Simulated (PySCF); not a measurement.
A series of related molecules.

All values: PBE0/def2-SVPD (PySCF) at GFN2-xTB geometries, gas phase, one conformer each. Core orbitals are frozen in the response; Δα² is half the sum of the squared differences of the principal polarisabilities.

(1) Rank by polarisability anisotropy Δα, highest first.
A. `Fc1cnnc(C(F)(F)F)c1`
B. `C#Cc1nnc(C)cc1F`
C. `n1c([SiH3])c(cc(C)n1)F`
D. `N#Cc1cc(F)cnn1`
E. `Cc1cc(F)c(F)nn1`
F. `[CH3:1][C:2](=[O:3])[c:4]1[cH:5][c:6]([F:7])[cH:8][n:9][n:10]1` with C1–C2–C4–C5 180°

(2) Rank by dipole moment, highest first.
A. `N#CC1=NN=CC(F)=C1`
B. `Clc1nnc(cc1F)C`
C. `[O:1]=[CH:2][c:3]1[cH:4][c:5]([F:6])[cH:7][n:8][n:9]1` with O1–C2–C3–C4 0°
D. `c1([SiH3])c(F)cc(nn1)C`
E. `FC1=CC(C(F)(F)F)=NN=C1`
F. `C#Cc1c(F)cc(nn1)C`

(3) Rank by HOMO–LUMO gap, highest first.
A. `C#Cc1nnc(C)cc1F`
B. `CC(=O)C1=NN=CC(F)=C1`
C. `Cc1cc(F)c(Cl)nn1`
D. `O=Cc1cc(F)cnn1`
E. `CC1=CC(F)=C([SiH3])N=N1`

Results:

(1) B (13.10 Å³), C (9.19 Å³), D (8.50 Å³), F (8.03 Å³), E (6.40 Å³), A (5.68 Å³).

(2) A (4.43 D), B (3.91 D), E (3.49 D), F (3.04 D), D (2.84 D), C (2.01 D).

(3) C (5.33 eV), E (5.16 eV), A (5.00 eV), B (4.76 eV), D (4.59 eV).

All values together:

```
              SMILES    formula  μ (D)  HOMO (eV)  LUMO (eV)  α (Å³)  Δα (Å³)  electrons  α per electron (Å³)
Cc1cc(F)c([SiH3])nn1  C5H7FN2Si   2.84      -6.76      -1.60   14.75     9.19         74                0.199
     C#Cc1nnc(C)cc1F    C7H5FN2   3.04      -6.93      -1.93   14.55    13.10         70                0.208
     Cc1cc(F)c(F)nn1   C5H4F2N2   4.16      -7.27      -1.86   10.56     6.40         66                0.160
      N#Cc1cc(F)cnn1    C5H2FN3   4.43      -7.68      -2.69   10.97     8.50         62                0.177
    Cc1cc(F)c(Cl)nn1  C5H4ClFN2   3.91      -7.20      -1.87   12.83     9.14         74                0.173
 Fc1cnnc(C(F)(F)F)c1   C5H2F4N2   3.49      -7.54      -2.24   10.57     5.68         82                0.129
     Cc1cc(F)c(C)nn1    C6H7FN2   2.70      -6.69      -1.39   12.44     7.75         66                0.188
   CC(=O)c1cc(F)cnn1   C6H5FN2O   1.06      -7.30      -2.54   12.55     8.03         72                0.174
      O=Cc1cc(F)cnn1   C5H3FN2O   2.01      -7.46      -2.87   10.84     7.55         64                0.169
```

Conformers: `[CH3:1][C:2](=[O:3])[c:4]1[cH:5][c:6]([F:7])[cH:8][n:9][n:10]1` with C1–C2–C4–C5 180°; `[O:1]=[CH:2][c:3]1[cH:4][c:5]([F:6])[cH:7][n:8][n:9]1` with O1–C2–C3–C4 0°.

How closely does the mean polarisability follow the number of electrons in this set?

The correlation coefficient is 0.21; α per electron runs from 0.129 to 0.208 Å³.

Cost: 9 timed runs behind this (TDDFT PBE0/def2-SVPD; inputs of 11 to 16 atoms) needed 30 to 99 s of wall time each (median 57 s), on one thread of Arm Neoverse V1 or Arm Neoverse V2 (where recorded). Some hosts were shared with other jobs.
